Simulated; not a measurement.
Species: Ra. Configuration: [Rn] 7s1 6d1 (not the ground configuration).

Calculated with a radial shooting solver on a logarithmic mesh with Libxc functionals: Dirac Kohn-Sham, PBEsol, spin-unpolarised, spherical densities, finite nucleus; open shells fill j = l - 1/2 first; Fermi nuclear charge, rms radius 5.7211 fm.

Energy parts (eV):
total: -681163.88
kinetic: 814945.64
electron-nucleus: -1741466.64
Hartree: 257198.18
exchange-correlation: -11841.07

Orbitals (lengths in bohr, moments of r in powers of bohr; r(max) is where P^2 peaks; r(90%) holds 90 % of the orbital's charge):
orbital  occ.  eigenvalue (eV)  r(90%)    r(max)      <r>       <r^4>  small-component weight
1s1/2       2        -103865.5  0.0269  0.008787  0.01457   2.480e-07                1.15e-01
2s1/2       2        -19070.13  0.0954   0.05192  0.06048  0.00003440                2.68e-02
2p1/2       2        -18377.25  0.0829   0.03743  0.04922  0.00001989                2.70e-02
2p3/2       4        -15303.90  0.0957   0.04586  0.05890  0.00003510                2.32e-02
3s1/2       2        -4728.881   0.232    0.1463   0.1573    0.001229                9.14e-03
3p1/2       2        -4410.946   0.224    0.1357   0.1481    0.001049                9.10e-03
3p3/2       4        -3711.457   0.248    0.1525   0.1656    0.001589                7.99e-03
3d3/2       4        -3193.863   0.223    0.1177   0.1432    0.001019                7.88e-03
3d5/2       6        -3048.737   0.229    0.1222   0.1484    0.001150                7.60e-03
4s1/2       2        -1158.906   0.493    0.3266   0.3439     0.02566                3.25e-03
4p1/2       2        -1017.129   0.498    0.3229   0.3430     0.02644                3.16e-03
4p3/2       4        -838.9617   0.548    0.3563   0.3787     0.03888                2.73e-03
4d3/2       4        -609.2045   0.561    0.3450   0.3780     0.04222                2.52e-03
4d5/2       6        -576.0987   0.577    0.3548   0.3889     0.04711                2.42e-03
4f5/2       6        -275.2518   0.602    0.3058   0.3851     0.05621                2.07e-03
4f7/2       8        -267.0202   0.610    0.3101   0.3907     0.05939                2.03e-03
5s1/2       2        -240.4110    1.04    0.6899   0.7325      0.5088                9.85e-04
5p1/2       2        -187.5556    1.10    0.7140   0.7680      0.6332                8.95e-04
5p3/2       4        -148.3783    1.21    0.7868   0.8495      0.9496                7.54e-04
5d3/2       4         -71.4817    1.44    0.8680   0.9793       1.849                5.67e-04
5d5/2       6         -65.9222    1.48    0.8934    1.010       2.103                5.36e-04
6s1/2       2         -34.1354    2.40     1.521    1.680       14.55                2.17e-04
6p1/2       2         -20.1929    2.79     1.689    1.921       26.43                1.65e-04
6p3/2       4         -14.5929    3.19     1.901    2.187       45.36                1.27e-04
7s1/2       1          -3.0766    7.09     4.126    4.829        1089                2.44e-05
6d3/2       1          -1.1942    7.11     2.998    4.355        1166                3.22e-05
6d5/2       0          -0.9833    7.67     3.204    4.683        1583                2.76e-05

The highest occupied level is 6d3/2 at -1.194 eV. Summed over all electrons, <r^2> = 109.1 bohr^2, which gives a Langevin (diamagnetic) susceptibility term of -86.4 x 10^-6 cm^3/mol. The electron density at the nucleus is 4.428e+06 e/bohr^3. The density falls to 0.001 e/bohr^3 at r = 5.32 bohr.

The run behind this took 0.18 s of wall time on one thread of Arm Neoverse V2. The host was shared with other jobs.
